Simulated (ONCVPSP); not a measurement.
**How hard is this La (Z = 57) ONCV potential?**

```json
{
 "Element": "La (Z = 57)",
 "Generator": "ONCVPSP 4.0.1",
 "Type": "optimised norm-conserving Vanderbilt (ONCV)",
 "Functional": "LDA (Perdew-Wang 92)",
 "Relativity": "scalar-relativistic",
 "Frozen core": "[Kr]",
 "Valence charge": "21",
 "Reference configuration": "4d10 5s2 5p6 5d1 6s2",
 "Partial waves": "5s+6s: rc 2.70 bohr, ncon 3, nbas 7, qcut 3.8 1/bohr, 2 projectors; 5p: rc 2.95 bohr, ncon 4, nbas 7, qcut 5.6 1/bohr, 2 projectors, debl 0.5 Ha; 4d+5d: rc 1.25 bohr, ncon 4, nbas 9, qcut 14.2 1/bohr, 3 projectors, debl 0.6 Ha; f scattering state at 0.03 Ha: rc 2.60 bohr, ncon 4, nbas 8, qcut 4.8 1/bohr, 2 projectors, debl 3 Ha",
 "Local potential": "polynomial inside 1.20 bohr (lpopt 5, dvloc0 4 Ha)",
 "Core correction": "Teter function, fcfact 3.25, rcfact 1.25"
}
```

In the p channel the program set the typed energies aside and used -0.826, 0.250 Ha. In the f channel the program set the typed energies aside and used -0.169, 2.831 Ha.

Problem. For each optimised wave give the share of its norm inside rc, the residual kinetic energy above qcut (Ha) and the cutoffs (Ha) for errors of 10, 1, 0.1 and 0.01 mHa per electron.

Solution.

```
         wave  norm inside rc  residual KE  10 mHa  1 mHa  0.1 mHa     0.01 mHa
           5s           0.973      1.0e-05     2.0    3.0      5.7          7.8
           6s           0.101      3.0e-05     1.7    3.9      6.5         12.2
           5p           0.950      1.8e-08     3.8    5.0      6.1         10.4
p projector 2           0.088      1.9e-08     3.1    4.3      8.2         11.2
           4d           0.936      3.8e-08    55.9   67.7     77.6         85.7
           5d           0.038      1.3e-08    43.4   58.0     70.4         80.3
d projector 3           0.028      1.2e-08    41.9   56.9     69.6         79.8
f projector 1           0.958      1.8e-02    15.1   37.7     48.0         73.3
f projector 2           0.215      4.3e-01    47.6   54.4     77.0  not reached
```

The occupied waves need 68 Ha and 78 Ha for 1 and 0.1 mHa. Note: ghosts flagged at negative energy: s at -30.7 eV; GHOST(+) flagged for p at 74.1 eV. A true bound ghost makes a file unfit for plane-wave use.

The ONCVPSP run behind this took 5.4 s of wall time on one thread (processor not recorded).
